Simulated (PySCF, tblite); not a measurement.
Isomers of C5H7ClFO (doublet state), one GFN2-xTB conformer each. Single-point energies are computed at B3LYP/pcH-1 (PySCF, gas phase, no added dispersion term), electronic only. GFN2-xTB treats the open shell by occupation alone, and not every SCF solution was tested for stability.

```csv
SMILES,GFN2-xTB relative energy (kcal/mol)
F/C=C/COC[CH]Cl,6.9
F[CH]CCO/C=C/Cl,3.4
F/C=C/CO[CH]CCl,0.0
```

Conformers: `[F:1]/[CH:2]=[CH:3]/[CH2:4][O:5][CH2:6][CH:7][Cl:8]` (doublet state) with C2–C3–C4–O5 -127°, C3–C4–O5–C6 66°, C4–O5–C6–C7 66°, O5–C6–C7–Cl8 72°; `[F:1][CH:2][CH2:3][CH2:4][O:5]/[CH:6]=[CH:7]/[Cl:8]` (doublet state) with F1–C2–C3–C4 78°, C2–C3–C4–O5 68°, C3–C4–O5–C6 179°, C4–O5–C6–C7 1°; `[F:1]/[CH:2]=[CH:3]/[CH2:4][O:5][CH:6][CH2:7][Cl:8]` (doublet state) with C2–C3–C4–O5 128°, C3–C4–O5–C6 -66°, C4–O5–C6–C7 -174°, O5–C6–C7–Cl8 89°.

Question: What does B3LYP/pcH-1 give for the same structures?

Answer: 
```tsv
SMILES	B3LYP/pcH-1 E (Eh)	B3LYP/pcH-1 (kcal/mol)	GFN2-xTB (kcal/mol)	point group
F/C=C/CO[CH]CCl	-829.94742	0.0	0.0	C1
F[CH]CCO/C=C/Cl	-829.93660	6.8	3.4	C1
F/C=C/COC[CH]Cl	-829.93274	9.2	6.9	C1
```

Both levels put the same isomer lowest; measured from each level's own lowest isomer, the values differ by up to 3.4 kcal/mol (F[CH]CCO/C=C/Cl: 3.4 against 6.8). Neighbours under 5.0 kcal/mol apart (F[CH]CCO/C=C/Cl and F/C=C/COC[CH]Cl) can change places with a better method, another conformer or zero-point energy.

Question: What happens when harmonic zero-point energies from GFN2-xTB frequencies are added?

Answer: 
| SMILES | ZPE (kcal/mol) | electronic (kcal/mol) | with ZPE (kcal/mol) |
| --- | --- | --- | --- |
| F/C=C/CO[CH]CCl | 67.4 | 0.0 | 0.0 |
| F[CH]CCO/C=C/Cl | 67.6 | 6.8 | 7.0 |
| F/C=C/COC[CH]Cl | 67.3 | 9.2 | 9.1 |

The zero-point energies span 0.3 kcal/mol. The order is unchanged.

Wall time of the runs with 15 atoms in the input: PySCF (3 runs), 94 s to 2.3 min each. They ran on one thread of Arm Neoverse N1 or Arm Neoverse V1. The times give a sense of scale. The hosts were shared with other jobs.
